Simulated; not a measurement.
Results of a calculation; reference values are marked as such.
Np I, 93 electrons, occupied as [Rn] 5f4 6d1 7s2 (the NIST ground configuration).

Level of theory: scalar-relativistic Kohn-Sham, PBE, spin-polarised, spherical densities, finite nucleus; open shells are filled with parallel spins first (spin-orbit coupling, left out, can overturn this in heavy ions); Fermi nuclear charge, rms radius 5.7436 fm (a radial shooting solver on a logarithmic mesh with Libxc functionals).

Energy parts (hartree):
total: -28748.3937
kinetic: 33915.6781
electron-nucleus: -72865.8460
Hartree: 10682.8025
exchange-correlation: -481.0283

Orbitals (lengths in bohr, moments of r in powers of bohr; <r^-3> diverges for s and p1/2; r(max) is where P^2 peaks; r(90%) holds 90 % of the orbital's charge):
orbital  occ.  eigenvalue (hartree)      <r>  r(90%)  <r^-3>    r(max)
1s up       1             -4374.065  0.01344  0.0249       -  0.007973
1s down     1             -4374.065  0.01344  0.0249       -  0.007973
2s up       1             -821.3643  0.05640  0.0882       -   0.04752
2s down     1             -821.3637  0.05640  0.0882       -   0.04752
2p up       3             -680.3234  0.05269  0.0862   49730   0.04071
2p down     3             -680.3228  0.05269  0.0862   49730   0.04071
3s up       1             -208.1720   0.1455   0.214       -    0.1346
3s down     1             -208.1581   0.1455   0.214       -    0.1346
3p up       3             -169.0997   0.1500   0.224   12110    0.1375
3p down     3             -169.0853   0.1500   0.224   12110    0.1375
3d up       5             -135.6381   0.1365   0.211    1333    0.1125
3d down     5             -135.6267   0.1365   0.211    1334    0.1125
4s up       1             -53.42065   0.3148   0.450       -    0.2994
4s down     1             -53.41136   0.3148   0.450       -    0.2995
4p up       3             -40.65378   0.3394   0.490    3203    0.3205
4p down     3             -40.64608   0.3394   0.490    3202    0.3205
4d up       5             -27.95952   0.3520   0.520   322.0    0.3234
4d down     5             -27.95105   0.3520   0.520   322.0    0.3235
4f up       7             -14.57814   0.3474   0.538   72.28    0.2804
4f down     7             -14.56464   0.3473   0.537   72.27    0.2805
5s up       1             -11.96872   0.6536   0.922       -    0.6210
5s down     1             -11.92213   0.6525   0.920       -    0.6204
5p up       3              -8.00635   0.7362    1.05   764.1    0.6905
5p down     3              -7.94420   0.7346    1.04   769.5    0.6895
5d up       5              -3.87221   0.8627    1.25   62.79    0.7796
5d down     5              -3.79365   0.8602    1.25   63.40    0.7776
5f up       4              -0.18779    1.398    2.27   6.205     1.019
5f down     0              -0.10267    1.445    2.38   6.065     1.017
6s up       1              -1.86341    1.435    2.04       -     1.317
6s down     1              -1.77509    1.441    2.05       -     1.319
6p up       3              -0.90872    1.775    2.56   123.7     1.574
6p down     3              -0.83455    1.793    2.60   119.8     1.582
6d up       1              -0.09759    3.143    4.98   4.003     2.328
6d down     0              -0.05953    3.494    5.70   3.215     2.428
7s up       1              -0.16710    3.940    5.77       -     3.378
7s down     1              -0.14193    4.124    6.08       -     3.499

The highest occupied level is 6d up at -2.655 eV. The configuration is held as typed, so some empty levels lie below it. The electron density at the nucleus is 7.466e+06 e/bohr^3 (large components only). Summed over all electrons, <r^2> = 102.5 bohr^2, which gives a Langevin (diamagnetic) susceptibility term of -81.2 x 10^-6 cm^3/mol. Spin moment in Bohr magnetons: 5. For comparison, the ionisation energy in NIST's Atomic Spectra Database is 6.266 eV (measured). In exact Kohn-Sham theory the highest level is minus the ionisation energy, but local and semilocal functionals leave it too shallow, through self-interaction and a potential that decays too fast; potentials with the right tail come closer. The density falls to 0.001 e/bohr^3 at r = 5.31 bohr.

Run on one thread of a shared host, so times are rough (Arm Neoverse N1): 0.46 s of CPU time, 0.46 s wall, 15 iterations on 2440 mesh points.
